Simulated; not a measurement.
All-electron atom: the astatine ion At66+ in [Ar] 3d1. Calculated with a radial shooting solver on a logarithmic mesh with Libxc functionals: non-relativistic Kohn-Sham, LB94 model potential, spin-polarised, spherical densities, point nucleus; open shells are filled with parallel spins first (spin-orbit coupling, left out, can overturn this in heavy ions); relativity is left out, which matters for an element this heavy.

Normalised radial functions P(r) = r R(r), r in bohr:

```
   r/bohr * 3p up, o 3d up (the largest magnitude, 2.78, reaches the edge; | marks zero, & curves that meet)
 0.001142                             &
 0.001267                             &
 0.001417                             &
 0.001572                             &
 0.001759                             &
 0.001967                             &
 0.002183                             &
 0.002442                             &
 0.002709                             &
  0.00303                             o*
 0.003389                             o*
 0.003761                             o*
 0.004207                             o*
 0.004668                             o*
 0.005221                             o*
 0.005839                             o *
 0.006479                             o *
 0.007247                             o  *
 0.008042                             o  *
 0.008995                             o   *
  0.01006                             o   *
  0.01116                             o    *
  0.01249                             o     *
  0.01385                             |o     *
   0.0155                             |o      *
  0.01733                             |o       *
  0.01923                             | o        *
  0.02151                             | o         *
  0.02406                             |  o         *
   0.0267                             |  o          *
  0.02986                             |   o          *
  0.03314                             |    o          *
  0.03706                             |      o        *
  0.04146                             |       o       *
    0.046                             |         o    *
  0.05145                             |           o*
  0.05709                             |          *  o
  0.06386                             |      *         o
  0.07142                             |  *                o
  0.07925                           * |                     o
  0.08864                     *       |                       o
  0.09836                *            |                         o
     0.11           *                 |                          o
   0.1231      *                      |                          o
   0.1365    *                        |                         o
   0.1527  *                          |                        o
   0.1695   *                         |                     o
   0.1895     *                       |                  o
    0.212        *                    |               o
   0.2352            *                |           o
   0.2631                 *           |        o
    0.292                    *        |     o
   0.3266                        *    |   o
   0.3653                          *  | o
   0.4053                           * |o
   0.4533                            *o
    0.503                             &
   0.5626                             &
```

3p up: eigenvalue -7706.2 eV, 1 radial node at r = 0.0757 bohr, <r> = 0.166 bohr, 90 % of the charge inside 0.244 bohr. 3d up: eigenvalue -7410.4 eV, 0 radial nodes, <r> = 0.142 bohr, 90 % of the charge inside 0.215 bohr.

Run time: the run behind this needed 0.18 s of wall time on one thread (processor not recorded).
